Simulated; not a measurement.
Results of a calculation; reference values are marked as such.
Question: Ionisation of neutral neptunium, [Rn] 5f4 6d1 7s2, to Np+, [Rn] 5f4 6d1 7s1, under several functionals. Scalar-relativistic Kohn-Sham, spin-polarised, spherical densities, finite nucleus; open shells are filled with parallel spins first (spin-orbit coupling, left out, can overturn this in heavy ions); a radial shooting solver on a logarithmic mesh with Libxc functionals. The NIST Atomic Spectra Database gives 6.266 eV (measured). Rank these functionals by the error of their Delta-SCF ionisation energy: BP86; B86b exchange with PBE correlation; LDA (Slater exchange, Perdew-Wang correlation); Wu-Cohen GGA; PBEsol; TASK exchange with Perdew-Wang LDA correlation.

Answer: From best to worst: BP86 6.298 eV (+0.032); B86b exchange with PBE correlation 6.120 eV (-0.145); LDA (Slater exchange, Perdew-Wang correlation) 6.426 eV (+0.160); PBEsol 6.095 eV (-0.171); Wu-Cohen GGA 6.015 eV (-0.250); TASK exchange with Perdew-Wang LDA correlation 5.071 eV (-1.195). Open shells are spherical and high-spin; term and fine-structure splittings are not resolved. Spin-orbit splitting is averaged out at the scalar-relativistic level.

Timing: 12 timed runs behind this needed 0.34 to 0.39 s of wall time each (median 0.36 s), on one thread of Arm Neoverse V2. The hosts were shared, so the times are rough.
